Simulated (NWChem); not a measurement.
System meant: GaNH$_{4}$OF$_{2}$; SMILES of its parts N.[F][Ga]([OH])[F]

The following NWChem deck was run.

```
start job
memory heap 200 mb stack 900 mb global 1100 mb
geometry units angstroms noautoz
  Ga    -0.011561     0.059656    -0.184499
  F      0.408970    -1.490646    -0.958796
  F      1.287031     1.277809    -0.282991
  O     -1.741021     0.590625    -0.107137
  H     -2.056243     0.961493    -0.949929
  N      0.147785    -0.488754     1.808393
  H      0.879972     0.061172     2.277952
  H      0.380083    -1.487931     1.890468
  H     -0.753268    -0.314270     2.275314
end
basis spherical
  * library def2-svp
end
dft
  odft
  mult 2
  xc xpbe96 cpbe96
  iterations 150
  mulliken
end
task dft energy
```

End of the output:

```
                                 NWChem DFT Module
                                 -----------------

 Summary of "ao basis" -> "ao basis" (spherical)
 ------------------------------------------------------------------------------
       Tag                 Description            Shells   Functions and Types
 ---------------- ------------------------------  ------  ---------------------
 Ga                         def2-svp                12       32   5s4p3d
 F                          def2-svp                 6       14   3s2p1d
 O                          def2-svp                 6       14   3s2p1d
 H                          def2-svp                 3        5   2s1p
 N                          def2-svp                 6       14   3s2p1d

 Summary of "ao basis" -> "ao basis" (spherical)
 ------------------------------------------------------------------------------
       Tag                 Description            Shells   Functions and Types
 ---------------- ------------------------------  ------  ---------------------
 Ga                         def2-svp                12       32   5s4p3d
 F                          def2-svp                 6       14   3s2p1d
 O                          def2-svp                 6       14   3s2p1d
 H                          def2-svp                 3        5   2s1p
 N                          def2-svp                 6       14   3s2p1d

  number of electrons :                   68
  multiplicity        :                    2
 ------------------------------------------------------------------------
  no. of electrons and multiplicity not compatible                  68
 ------------------------------------------------------------------------
 ------------------------------------------------------------------------
  current input line :
    24: task dft energy
 ------------------------------------------------------------------------
 ------------------------------------------------------------------------
 There is an error in the input file
 ------------------------------------------------------------------------
 For more information see the NWChem manual at https://nwchemgit.github.io

0: no. of electrons and multiplicity not compatible:Received an Error in Communication
```

What is wrong, and how is it mended?

The program refused the input. Cause: the multiplicity doesn't fit the number of electrons (an even count wants an odd multiplicity, and the reverse). This input runs:
```
start job
memory heap 200 mb stack 900 mb global 1100 mb
geometry units angstroms noautoz
  Ga    -0.011561     0.059656    -0.184499
  F      0.408970    -1.490646    -0.958796
  F      1.287031     1.277809    -0.282991
  O     -1.741021     0.590625    -0.107137
  H     -2.056243     0.961493    -0.949929
  N      0.147785    -0.488754     1.808393
  H      0.879972     0.061172     2.277952
  H      0.380083    -1.487931     1.890468
  H     -0.753268    -0.314270     2.275314
end
basis spherical
  Ga library def2-svp
  F library def2-svp
  O library def2-svp
  H library def2-svp
  N library def2-svp
end
dft
  xc xpbe96 cpbe96
  iterations 150
  mulliken
end
task dft energy
```
It converges to -2255.94114 Ha (PBE/def2-SVP).
